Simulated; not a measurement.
Coulomb parameter of the 5f shell of the neptunium ion Np2+ in the model configuration [Rn] 5f4 6d1, as a second difference U = [E(n + 0.5) + E(n - 0.5) - 2 E(n)] / (0.5)^2 with all orbitals relaxed. "Bare": the charge of the atom changes with n. "Screened": the 6d shell takes up the change at fixed total charge, which measures U(5f,5f) + U(6d,6d) - 2 U(5f,6d). All-electron calculation, Dirac Kohn-Sham, PBE, spin-unpolarised, spherical densities, finite nucleus; open shells are shared between the two j in proportion to 2j + 1; Fermi nuclear charge, rms radius 5.7436 fm. Program: a radial shooting solver on a logarithmic mesh with Libxc functionals.

| case | configuration | E - E(n) (eV) |
|---|---|---|
| start | [Rn] 5f4 6d1 | 0.000 |
| bare +0.5 | [Rn] 5f4.5 6d1 | -7.181 |
| bare -0.5 | [Rn] 5f3.5 6d1 | 10.246 |
| screened +0.5 | [Rn] 5f4.5 6d0.5 | -1.265 |
| screened -0.5 | [Rn] 5f3.5 6d1.5 | 1.791 |

U(bare) = 12.258 eV, U(screened by 6d) = 2.103 eV.

Timing: 5 timed runs behind this took 0.28 to 0.29 s of wall time each (median 0.28 s), on one thread of Arm Neoverse N1. The hosts were shared, so the times are rough.
